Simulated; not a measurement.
Consider the ligand exchange at a Ge–O bond: `[CH3][Ge]([OH])([OH])[F]` + NH₃ → `[CH3][Ge]([NH2])([OH])[F]` + H₂O.

Calculated with an electronic-structure code (gas phase, PBE0-D4/def2-TZVP geometries, no zero-point term in ΔE). CCSD(T)/CBS adds triple-zeta CCSD(T) − MP2 to the extrapolated MP2 energy (def2 sets, frozen cores). This one scheme is used for every species. Functionals use def2-TZVPP. B3LYP here is the variant with VWN-RPA as its local correlation; programs differ in this. For Ge outer-core shells are correlated without core-valence functions, which leaves a few kJ/mol of doubt a bond. Scalar relativity is left out up to krypton. One conformer a species, not always the lowest.

| level | ΔE (kcal/mol) | difference from CCSD(T)/CBS |
| --- | --- | --- |
| PBE-D4 | 7.5 | 1.0 |
| r2SCAN-D4 | 8.2 | 1.7 |
| PBE0-D4 | 7.0 | 0.5 |
| ωB97X-V | 7.7 | 1.2 |
| ωB97M-V | 7.5 | 1.0 |
| B2PLYP | 8.1 | 1.6 |
| r2SCAN | 8.3 | 1.8 |
| B3LYP | 8.4 | 1.9 |
| HF/def2-TZVPP | 8.5 | 2.0 |
| MP2/def2-TZVPP | 7.2 | 0.7 |
| SCS-MP2/def2-TZVPP | 7.7 | 1.2 |
| MP2/def2-QZVPP | 6.7 | 0.2 |
| SCS-MP2/def2-QZVPP | 7.3 | 0.8 |
| HF/CBS(def2) | 8.6 | 2.1 |
| MP2/CBS(def2) | 6.4 | -0.1 |
| CCSD/CBS(def2) | 6.5 | 0.0 |
| CCSD(T)/CBS | 6.5 | 0 |

Largest T1 diagnostic among the species: 0.012.

In def2-TZVPP, CCSD(T) changes the Hartree–Fock value by −1.2 kcal/mol (the triples alone add +0.0 kcal/mol) and MP2 changes it by −1.4 kcal/mol.

CCSD(T)/CBS has its own doubt, a few kJ/mol and more with outer-core shells, so smaller differences from it don't rank the levels.

Wall-clock times of runs on species here (3 to 11 atoms): B97M-V/def2-TZVPP single point (3 runs), 0.55 to 4.1 s each; r2SCAN-D4/def2-TZVPP single point (4 runs), 0.45 to 4.1 s each; PBE0-D4/def2-TZVP vibrational analysis (3 runs), 0.8 to 91 s each; CCSD(T)/def2-TZVPP single point (4 runs), 0.3 s to 4.4 min each. They ran on 2 to 4 threads of various AMD EPYC, Arm Neoverse and Intel Xeon processors (where recorded). Some hosts were shared with other jobs. The program was a development build.
